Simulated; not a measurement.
A set of 12 reactions (ligand exchange), with CCSD(T)/CBS values in kJ/mol:

```json
{"reaction": "`C[As](C)[SiH3]` + `OB(O)[SiH3]` → `OB([SiH3])O[SiH3]` + `C[AsH]C`", "ΔE": "-71.9"}
{"reaction": "`B[SiH](B)CF` + `[SiH3]C[AsH2]` → `B[AsH]C[SiH3]` + `B[SiH2]CF`", "ΔE": "-42.1"}
{"reaction": "`[SiH3]BB1CC1` + `NCN` → `NCN[SiH3]` + `BB1CC1`", "ΔE": "-44.6"}
{"reaction": "`F[SiH2][GeH2][SiH3]` + `[OH][In]([F])[SH]` → `[F][In]([SH])[O][SiH3]` + `F[SiH2][GeH3]`", "ΔE": "-75.9"}
{"reaction": "`O[SiH](F)[SiH2][SiH3]` + `NC(N)(F)F` → `NC(F)(F)N[SiH3]` + `O[SiH](F)[SiH3]`", "ΔE": "-36.9"}
{"reaction": "`CN(C)[SiH2]O` + H₂S → `CN(C)[SiH2]S` + H₂O", "ΔE": "34.3"}
{"reaction": "`[F][Ga]([Cl])[Cl]` + `CC(C)(C)O` → `CC(C)(C)[O][Ga]([F])[Cl]` + HCl", "ΔE": "46.3"}
{"reaction": "`C[SiH2][SnH3]` + `NCF` → `FC[NH][SnH3]` + `C[SiH3]`", "ΔE": "33.0"}
{"reaction": "`[F][Ga]([Cl])[Cl]` + H₂Se → `[Cl][Ga]([Cl])[SeH]` + H–F", "ΔE": "-39.6"}
{"reaction": "`[F][Ge][Cl]` + H₂S → `[F][Ge][SH]` + HCl", "ΔE": "26.9"}
{"reaction": "`[NH2][SbH][SiH3]` + H–F → `[F][SbH][SiH3]` + NH₃", "ΔE": "-46.4"}
{"reaction": "`BC1=C[SiH2]O1` + `CBS` → `BSBC` + `C1=C[SiH2]O1`", "ΔE": "-50.5"}
```

Isolated molecules relaxed with PBE0-D4/def2-TZVP; ΔE leaves out vibrations. CCSD(T)/CBS is the MP2 limit (def2-TZVPP, def2-QZVPP) plus CCSD(T) − MP2 in def2-TZVPP, frozen cores. This one scheme is used for every species. DFT in def2-TZVPP. B3LYP here is the variant with VWN-RPA as its local correlation; programs differ in this. Elements past krypton have def2 core potentials. For As, Ga, Ge, In, Sb, Se, Sn outer-core shells are correlated without core-valence functions, which leaves a few kJ/mol of doubt a bond. Scalar relativity is left out up to krypton. One conformer a species, not always the lowest.

Problem. Give the mean, mean absolute and largest difference (level minus CCSD(T)/CBS, kJ/mol) for: B3LYP-D4, ωB97X-V, B2PLYP, PBE, r2SCAN, PBE0, B3LYP, HF/def2-TZVPP, MP2/def2-TZVPP, CCSD(T)/def2-TZVPP, MP2/def2-QZVPP, SCS-MP2/def2-QZVPP, HF/CBS(def2), CCSD/CBS(def2). (Best estimate.)

Solution. The program gave:
```tsv
level	mean	mean absolute	largest
B3LYP-D4	1.7	3.8	-11.0
ωB97X-V	1.7	4.5	16.2
B2PLYP	0.9	4.8	13.9
PBE	9.1	11.6	24.2
r2SCAN	3.8	5.8	12.1
PBE0	6.9	8.5	16.0
B3LYP	3.3	6.9	-17.7
HF/def2-TZVPP	-2.6	16.8	-31.2
MP2/def2-TZVPP	-1.8	4.5	12.6
CCSD(T)/def2-TZVPP	1.1	2.9	8.7
MP2/def2-QZVPP	-2.7	4.0	-8.1
SCS-MP2/def2-QZVPP	-3.1	5.6	-11.5
HF/CBS(def2)	-3.5	18.5	-34.8
CCSD/CBS(def2)	-0.3	2.5	-4.1
```

The largest T1 diagnostic in the set is 0.016, for `[OH][In]([F])[SH]` (customary mark 0.02).

CCSD(T)/CBS is a level of theory with its own doubt, and the functionals carry their triple-zeta basis error, so these figures describe this set and don't rank the functionals.

Wall-clock times of runs on species here (2 to 17 atoms): PBE0-D4/def2-TZVPP single point (44 runs), 0.15 to 9.6 s each on 2 to 4 threads, plus one NVIDIA H100 GPU for one of the runs; wB97X-V/def2-TZVPP single point (44 runs), 0.4 to 19 s each on 2 to 4 threads, plus one NVIDIA H100 GPU for one of the runs; PBE0-D4/def2-TZVP relaxation (44 runs), 0.6 s to 7.6 min each on 2 to 4 threads, plus one NVIDIA H100 GPU for one of the runs; CCSD(T)/def2-TZVPP single point (44 runs), 0.25 s to 17 min each on 2 to 4 threads, plus one NVIDIA H100 GPU for 3 of the runs. They ran on various AMD EPYC, Arm Neoverse and Intel Xeon processors (where recorded). Some hosts and some GPUs were shared with other jobs. The program was a development build.
